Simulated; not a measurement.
Input file for `BSC=C`:

```yaml
crystal:
  periodic: [false, false, false]
  atoms:
    - {symbol: B, position_ang: [-0.339413, 2.057655, 0.256846]}
    - {symbol: S, position_ang: [0.044920, 0.540832, 1.052578]}
    - {symbol: C, position_ang: [0.100569, -0.643867, -0.242244]}
    - {symbol: C, position_ang: [0.360663, -1.924410, -0.021064]}
    - {symbol: H, position_ang: [-0.499056, 2.103591, -0.924156]}
    - {symbol: H, position_ang: [-0.426984, 3.010962, 0.965545]}
    - {symbol: H, position_ang: [-0.092633, -0.253567, -1.235854]}
    - {symbol: H, position_ang: [0.552718, -2.308212, 0.974576]}
    - {symbol: H, position_ang: [0.387716, -2.629283, -0.843227]}
basis:
  gaussian: {orbitals: def2-TZVPP}
correlation: {method: ccsd_t}
output: {orbitals: {seedname: orbitals}}
```

```sh
$ dft run in.yaml --threads 2 --pin off --events-out ev --progress --plain --max-ram 4352MiB
```

The program prints (abridged):

```
Functional definition: HF
1199 factors; integrals over basis functions are off by at most 1.1e-3 eV
mean field evaluation 1: about -13627.6044 eV, gradient 2.6e1 eV
mean field evaluation 2: about -13627.8441 eV, gradient 2.6e1 eV
mean field evaluation 4: about -13630.1052 eV, gradient 3.4e0 eV
mean field evaluation 8: about -13630.1564 eV, gradient 2.4e-1 eV
mean field -13630.15698405 eV, -500.8990303116 hartree, gradient 4.6e-6 eV, S^2 0.000000; 0 other end points of the search recorded, 0 dependent functions left out
8 core orbitals not correlated: weight in the atoms' cores, before any rotation towards them, 1.000 or more for the frozen orbitals, at most 0.000 for the correlated occupied ones
reference -13630.15698405 eV, -500.8990303116 hartree; 11, 11 occupied and 186, 186 virtual orbitals, 1199 factors
second order -16.39624386 eV of doubles, -0.00000000 eV of singles
cycle   1  -17.03082188 eV  change   -6.3e-1 eV  update   9.6e-2
cycle   2  -17.50853577 eV  change   -4.8e-1 eV  update   3.0e-2
cycle   3  -17.60437147 eV  change   -9.6e-2 eV  update   1.6e-2
cycle   4  -17.59752382 eV  change    6.8e-3 eV  update   5.0e-3
cycle   5  -17.59694869 eV  change    5.8e-4 eV  update   2.7e-3
cycle   6  -17.59729019 eV  change   -3.4e-4 eV  update   9.3e-4
cycle   7  -17.59694714 eV  change    3.4e-4 eV  update   4.0e-4
cycle   8  -17.59696134 eV  change   -1.4e-5 eV  update   1.3e-4
cycle   9  -17.59696954 eV  change   -8.2e-6 eV  update   4.3e-5
cycle  10  -17.59694811 eV  change    2.1e-5 eV  update   1.2e-5
perturbative correction -0.83608925 eV, -0.0307257133 hartree
Total energy: -13648.59002141 eV, -501.5764319402 hartree
```

Hardware: 2 threads of an AMD EPYC 7B13 on a shared host. Wall time 49 s, peak host memory 2.6 GiB.

Correlation energy per correlated electron: -0.838 eV. T1 diagnostic: 0.0141.
